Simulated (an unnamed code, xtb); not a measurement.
## C5H5BN2: 12 structures ranked

12 gas-phase structures of C5H5BN2, from a drawn sample of its isomers (lower ones may exist). Each was relaxed with GFN2-xTB:

A. `Bc1nc[nH]c1C#C`, a singlet
B. `Bn1cnc(C#C)c1`, a singlet
C. `Bc1c[nH]c(C#C)n1`, a singlet
D. `Bc1cncn1C#C`, a singlet
E. `Bn1cncc1C#C`, a singlet
F. `Bc1ncc(C#C)[nH]1`, a singlet
G. `Bc1[nH]cnc1C#C`, a singlet
H. `Bn1ccnc1C#C`, a singlet
I. `Bc1nccn1C#C`, a singlet
J. `Bc1cnc(C#C)[nH]1`, a singlet
K. `Bc1cn(C#C)cn1`, a singlet
L. `Bc1nc(C#C)c[nH]1`, a singlet

Q: Make a reasoned guess at their ranking by r2SCAN-D4/def2-SVP single-point energy.

A: Calculated order at r2SCAN-D4/def2-SVP: E (0.0), B (1.2), H (1.9), J (11.1), G (11.2), F (13.1), L (15.0), A (15.5), C (17.0), D (26.2), I (30.1), K (31.5) kcal/mol. Less than 1 kcal/mol parts B and H; J and G; L and A, so the order within those pairs means little.

Energies above the lowest of each column, in kcal/mol; the last columns are at PBE0-D3(BJ)/def2-SVP geometries and were run for some of them only (a dash: not run or not comparable):

```tsv
structure	GFN2-xTB	HF/STO-3G	r2SCAN-D4/def2-SVP	PBE0-D3(BJ)/def2-SVP	CCSD(T)/def2-SVP + ΔMP2/def2-TZVPP
E	0.0	0.3	0.0	0.0	0.0
B	1.3	0.0	1.2	1.0	0.3
H	0.9	1.3	1.9	2.2	1.8
J	18.8	22.8	11.1	11.8	14.1
G	18.9	22.5	11.2	11.7	13.9
F	20.0	24.3	13.1	14.0	16.7
L	22.3	24.5	15.0	–	–
A	22.2	25.6	15.5	–	–
C	24.1	25.9	17.0	–	–
D	18.0	32.5	26.2	–	–
I	20.3	34.9	30.1	–	–
K	22.4	35.3	31.5	–	–
```

Every level run on E puts it lowest or level with the lowest. CCSD(T)/def2-SVP + ΔMP2/def2-TZVPP orders those it was run on as E (0.0), B (0.3), H (1.8), G (13.9), J (14.1), F (16.7) kcal/mol. Less than 1 kcal/mol parts E and B; G and J, so the order within those pairs means little. Flexible structures stand in one conformer each, not always the lowest. Frequencies (GFN2-xTB) were run for B, E, F, G, H, J alone. ΔMP2 is the change of the MP2 energy from the smaller to the larger basis.

Over these structures GFN2-xTB departs from r2SCAN-D4/def2-SVP by 6.0 kcal/mol on average once a common shift is removed. The r2SCAN-D4/def2-SVP energy: about 2.1 s on a shared host (unnamed code).

Hardware used for the timed runs behind this: 2 threads of Intel Xeon 6975P-C (Granite Rapids). The machines were shared with other jobs. The unnamed code was a development build.
